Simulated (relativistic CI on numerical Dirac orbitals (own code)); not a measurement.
**One change at a time: Cf19+**

Base calculation: Dirac-Coulomb-Breit CI, KLI orbitals optimised for each configuration, QED by a radiative potential, unscaled Slater integrals.

Configuration list (outside the closed core [Xe] 4f14): 5d10.6s, 5d10.5f, 5d10.6p, 5d10.6d, 5d9.6s.5f, 5d10.6f, 5d9.6s2, 5d10.6g, 5d10.5g, 5d10.7s, 5d9.6s.5g. Double excitations out of closed p, d and f shells are left out; levels of such configurations are missing from the list, as are those of other unlisted configurations, and high levels can miss mixing partners.

Variants: (1) Breit term removed; (2) configuration mixing switched off. Shifts of the energy above 5d10.6s 2S_1/2, in cm⁻¹, for the lowest level and the first level of each name with at least 55 % of one term (blank where a level changes its place among those of its configuration and J or its character, or is not in the variant):

```tsv
Level	Base	Δ(1)	Δ(2)
5d10.6s 2S_1/2	0	0	0
5d10.5f 2F°_5/2	164066	+2797	+54
5d10.5f 2F°_7/2	185334	+3586	+76
5d10.6p 2P°_1/2	247624	-1910	+7142
5d10.6p 2P°_3/2	480961	+555	+6664
5d10.6d 2D_3/2	865605	+1326	+435
5d10.6d 2D_5/2	904971	+1884	+1003
5d9.6s2 2D_5/2	959124	-1291	-758
5d9.6s.5f 4P°_1/2	1052422	+1376	-143
5d9.6s.5f 4P°_3/2	1064323	+1603	-134
5d9.6s2 2D_3/2	1074023	+631	-151
5d9.6s.5f 2P°_1/2	1077621	+1490	-431
5d9.6s.5f 4H°_11/2	1088329	+1736	-130
5d9.6s.5f 4H°_13/2	1096594	+2462	-130
5d9.6s.5f 2H°_11/2	1114624	+2371	-130
5d9.6s.5f 4G°_11/2	1129656	+2351	-130
5d9.6s.5f 2G°_9/2	1143547	+2320	-130
5d9.6s.5f 4D°_1/2	1154952	+2643	-642
5d9.6s.5f 4H°_7/2	1197511	+3521	-130
5d10.5g 2G_9/2	1198684	+3591	+276
5d10.5g 2G_7/2	1199137	+3421	+320
5d10.7s 2S_1/2	1225799	+1390	-260
```

At this charge transitions that keep the count of f electrons are usually good to a few per cent. Levels that differ in their count of f electrons can be misplaced by several ten thousand cm⁻¹, since the correlation energy of f electrons is missing or only estimated; rates across such gaps can be off by orders of magnitude.

Ionisation energy from one configuration of each of the two ions, the ground ones as tabulated or assumed: base 390.395 eV; Breit term removed 390.729 eV. The NIST ASD value (theoretical) is 390 ± 4 eV.

LS names give the leading component of a level, which can be under half, so a name can repeat, a term be missing and a line seem to break the LS rules.

Timing: 3 timed runs behind this took 0.89 to 1 s of wall time each, on one thread of Arm Neoverse V1. The hosts were shared with other jobs, which can slow a run.
